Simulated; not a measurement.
Reactions of C3H11NO3Zr, SMILES `CC[N](C)[Zr]([OH])([OH])[OH]`.

Computed with an electronic-structure code on PBE0-D4/def2-TZVP structures; ΔE is electronic, products minus reactants. CBS: MP2 limit from def2 TZ/QZ plus the TZ coupled-cluster correction, frozen cores. This one scheme is used for every species. def2 core potentials past Kr. For Hf, Se, Zr outer-core shells are correlated without core-valence functions, which leaves a few kJ/mol of doubt a bond. Scalar relativity is left out up to krypton. Each species was taken in one conformer, which may not be the lowest. Close contacts that the SMILES don't draw, and that count in the energies: H···Hf 2.73 Å in `CC[N](C)[Hf]([F])([F])[N](C)CC`.

Q: Order these by ΔE at CCSD(T)/CBS, lowest first. (Estimate.)
A. `CC[N](C)[Zr]([OH])([OH])[OH]` → `C[NH][Zr]([OH])([OH])[OH]` + `C=C`
B. `CC[N](C)[Zr]([OH])([OH])[OH]` + H₂S → `[OH][Zr]([OH])([OH])[SH]` + `CCNC`
C. `CC[N](C)[Zr]([OH])([OH])[OH]` + `C[Se][AlH2]` → `C[Se][Zr]([OH])([OH])[OH]` + `CC[N](C)[AlH2]`
D. `CC[N](C)[Zr]([OH])([OH])[OH]` + `CC[N](C)[Hf]([F])([F])[F]` → `[OH][Zr]([OH])([OH])[F]` + `CC[N](C)[Hf]([F])([F])[N](C)CC`
E. `CC[N](C)[Zr]([OH])([OH])[OH]` + CH₃NH₂ → `C[NH][Zr]([OH])([OH])[OH]` + `CCNC`

A: B (-37.7 kJ/mol), D (-16.9 kJ/mol), C (-7.7 kJ/mol), E (+3.0 kJ/mol), A (+90.1 kJ/mol).

Largest T1 diagnostic: 0.017, for `[OH][Zr]([OH])([OH])[SH]`.

Wall times of runs on species here: PBE0-D4/def2-TZVP vibrational analysis (11 runs), 2.9 s to 3.3 min each. They ran on 2 to 8 threads of various AMD EPYC and Arm Neoverse processors (where recorded), plus one NVIDIA H100 GPU for 2 of the runs. Some shared hosts and GPUs; development build.
